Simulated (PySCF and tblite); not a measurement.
The numbers below are computed, except where a source is named.
**Conformer ensemble of 2-fluorophenol, C₆H₅FO, numbered as in [OH:1][c:2]1[cH:3][cH:4][cH:5][cH:6][c:7]1[F:8]**

Geometries GFN2-xTB; weights from LC-wPBE-D3(BJ)/pcSseg-1 (IEF-PCM, dimethylsulfoxide), SCF tolerance 1e-06 energies and GFN2-xTB thermal corrections, with symmetry numbers and mirror pairs. Conformers within 3 kcal/mol (GFN2-xTB free energy) were kept, 4 at most. GIAO shieldings: LC-wPBE/pcSseg-1 (IEF-PCM, dimethylsulfoxide), SCF tolerance 1e-06. Shifts are against TMS (¹H), TMS (¹³C) at the same level. Programs: PySCF with density fitting and tblite.

Torsions listed: H1–O1–C2–C3.

```json
{"conformer": "1", "shape": "180°", "symmetry": "Cs", "E(GFN2) kcal/mol": "0.00", "E(DFT) kcal/mol": "0.00", "G(298.15 K) kcal/mol": "0.00", "weight %": "76.9", "dipole D": "1.11"}
{"conformer": "2", "shape": "0°", "symmetry": "Cs", "E(GFN2) kcal/mol": "2.43", "E(DFT) kcal/mol": "0.79", "G(298.15 K) kcal/mol": "0.71", "weight %": "23.1", "dipole D": "3.69"}
```

Weights (%) against temperature:

```
 T (K)     1     2  S(mix) cal/mol/K
   150  92.2   7.8              0.54
   200  86.2  13.8              0.80
   250  81.0  19.0              0.97
298.15  76.9  23.1              1.07
   400  70.5  29.5              1.21
```

Averaged shifts at 298.15 K. ¹H: 7.85 (H6, 1H), 7.77 (H4, 1H), 7.63 (H3, 1H), 7.47 (H5, 1H) ppm. ¹³C: 164.8 (C7), 157.8 (C2), 138.3 (C4), 131.8 (C5), 129.6 (C6), 128.5 (C3) ppm.

Coordinates of conformer 1 (Å):

```xyz
13

O     2.445    0.332    0.305
C     1.107    0.194    0.142
C     0.284    1.315    0.153
C    -1.081    1.179   -0.014
C    -1.653   -0.070   -0.194
C    -0.852   -1.199   -0.208
C     0.508   -1.050   -0.041
F     1.319   -2.146   -0.052
H     2.864   -0.539    0.272
H     0.740    2.282    0.294
H    -1.705    2.059   -0.004
H    -2.719   -0.168   -0.324
H    -1.264   -2.187   -0.346
```

Coordinates of conformer 2 (Å):

```xyz
13

O     2.413    0.591   -0.148
C     1.098    0.270   -0.068
C     0.648   -1.038    0.072
C    -0.705   -1.318    0.149
C    -1.635   -0.297    0.088
C    -1.209    1.013   -0.051
C     0.142    1.285   -0.128
F     0.546    2.564   -0.265
H     2.952   -0.207   -0.092
H     1.373   -1.839    0.121
H    -1.029   -2.342    0.258
H    -2.690   -0.515    0.148
H    -1.909    1.832   -0.102
```

H on N, O and S are left out: they exchange, and hydrogen bonds move them by several ppm. Shifts are unscaled: against experiment ¹³C can be off by 15 ppm or more and ¹H by 0.8 ppm.


Conformer gaps in pcSseg-1 on xTB geometries can be 2 kcal/mol off for S=O, P=O and other polar bonds.

The calculation behind this (13 atoms in its input) took 37 s of wall time on one thread of Arm Neoverse V1. The host was shared with other jobs, which can slow a run.
